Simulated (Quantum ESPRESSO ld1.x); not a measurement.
Problem. These are the eigenvalues of the occupied orbitals of an atom or ion with whole-number occupations (eV). Method: non-relativistic Kohn-Sham, LDA (Slater exchange, VWN5 correlation), spin-unpolarised, spherical densities, point nucleus; computed with ld1.x of Quantum ESPRESSO 7.5.

1s: -95616.509
2s: -21273.032
2p: -20825.656
3s: -8846.382
3p: -8675.822

Which element is it, and in what charge state? The configuration may be excited.

Solution. Z = 87, francium, charge +72: Fr72+ in [Ne] 3s2 3p3. The list shows which subshells hold electrons but not how many an open one holds; the 1s level, -3513.8 hartree, gives Z - s = 83.8 by -(Z - s)^2/2, which with screening narrows Z to a few neighbours, and the depths of the outer levels then fix element, charge and occupations together.

Cost: the calculation behind this took 0.88 s on one thread (processor not recorded).
